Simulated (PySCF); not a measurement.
Molecule: `CN[SiH]1CC1`, C3H9NSi.

Mapped SMILES: `[CH3:1][NH:2][SiH:3]1[CH2:4][CH2:5]1`. Each H is labelled by its parent atom. Ha(C4), Ha(C5) are cis to N2 on the ring; Hb(C4), Hb(C5) are trans to N2 on the ring.

Spin–spin couplings on one PBE0-D3(BJ)/def2-SVP geometry, PySCF, gas phase, non-relativistic, equivalent pairs averaged (spin–dipole term only in couplings to heteroatoms); isotopes $^{29}$Si, $^{1}$H, $^{13}$C, $^{15}$N; basis pcJ-1.

Question: How do the couplings (Hz) change with the functional? Times are CPU seconds on 1 thread of an Arm Neoverse V1, shared host.

Answer: 
| functional | functions | $^{1}J$(Si3,H(Si3)) | $^{1}J$(C4,Ha(C4)) | $^{1}J$(C4,Hb(C4)) | $^{1}J$(C1,H(C1)) | $^{1}J$(N2,H(N2)) | $^{1}J$(Si3,C4) | $^{1}J$(N2,Si3) | core-s |
| --- | --- | --- | --- | --- | --- | --- | --- | --- | --- |
| HF | 229 | -321.0 | 189.8 | 189.4 | 170.5 | -100.2 | -78.6 | 46.3 | 31 |
| LDA | 229 | -248.4 | 126.6 | 126.1 | 105.4 | -69.9 | -10.4 | 16.8 | 22 |
| PBE | 229 | -264.4 | 148.1 | 147.5 | 127.3 | -77.6 | -20.2 | 19.3 | 31 |
| KT2 | 229 | -299.6 | 158.8 | 158.2 | 134.3 | -83.9 | -15.6 | 17.5 | 31 |
| PBE0 | 229 | -272.0 | 151.9 | 151.5 | 132.0 | -80.5 | -29.0 | 24.9 | 36 |
| B97-2 | 229 | -277.8 | 145.3 | 144.8 | 126.5 | -77.4 | -36.1 | 29.6 | 36 |
| BHandHLYP | 229 | -302.6 | 170.6 | 170.1 | 150.9 | -89.9 | -42.0 | 30.8 | 42 |
| CAM-B3LYP | 229 | -288.1 | 157.5 | 156.9 | 137.3 | -83.5 | -30.1 | 26.5 | 54 |
